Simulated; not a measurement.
Ideal-gas functions of `[SiH3]C1=NC1` at 298.15 K and 1 bar, from a frequency run at PBE0-D4/def2-TZVP.

Molar mass 71.15 g/mol, point group Cs (symmetry number 1), electronic degeneracy 1, moments of inertia 24.345, 147.419, 162.418 u Å². Harmonic wavenumbers (cm⁻¹, unscaled): 107, 204, 244, 496, 648, 662, 872, 908, 934, 938, 1002, 1024, 1119, 1221, 1508, 1790, 2241, 2248, 2259, 3106, 3195.

Use S(trans) = R[1.5 ln M + 2.5 ln T − 1.1517]; rotational temperatures θ = 24.2544 K / I; S(rot) = R[ln(√π/σ · √(T³/θAθBθC)) + 1.5]; for each mode x = 1.438777 ν̃/T, S = R[x/(eˣ − 1) − ln(1 − e⁻ˣ)] and H = RT x/(eˣ − 1); 1 cm⁻¹ = 0.0119627 kJ/mol; R = 8.31446 J/(mol·K).

Question: By hand: the entropy, in J/(mol·K).

Answer: Translation 162.0. Rotation: θ = 0.9963, 0.1645, 0.1493 K, giving 103.7. Vibration, mode by mode: 13.90, 8.77, 7.42, 2.80, 1.57, 1.48, 0.65, 0.57, 0.51, 0.50, 0.39, 0.36, 0.24, 0.16, 0.05, 0.01, 0.00, 0.00, 0.00, 0.00, 0.00, in all 39.4. Electronic 0.0. Sum 305.1 J/(mol·K).

Question: By hand: H − E and G − E in kJ/mol, counted from the electronic energy.

Answer: Zero-point energy ½ × 26726 × 0.0119627 = 159.9; thermal vibration 6.8; translation, rotation and pV give 4 RT = 9.9. H − E = 176.6 kJ/mol, and G − E = 176.6 − 298.15 × 305.1/1000 = 85.6 kJ/mol.

Vibration gives 13 % of the entropy, 13.9 J/(mol·K) of it from the mode under 150 cm⁻¹: soft modes count most, and the harmonic formula is weakest for them.

Wall times of runs on this molecule (9 atoms): PBE0-D4/def2-TZVP relaxation, 11 s; PBE0-D4/def2-TZVP vibrational analysis, 68 s. They ran on 2 threads of Intel Xeon 6975P-C. The hosts were shared with other jobs. The program was a development build.
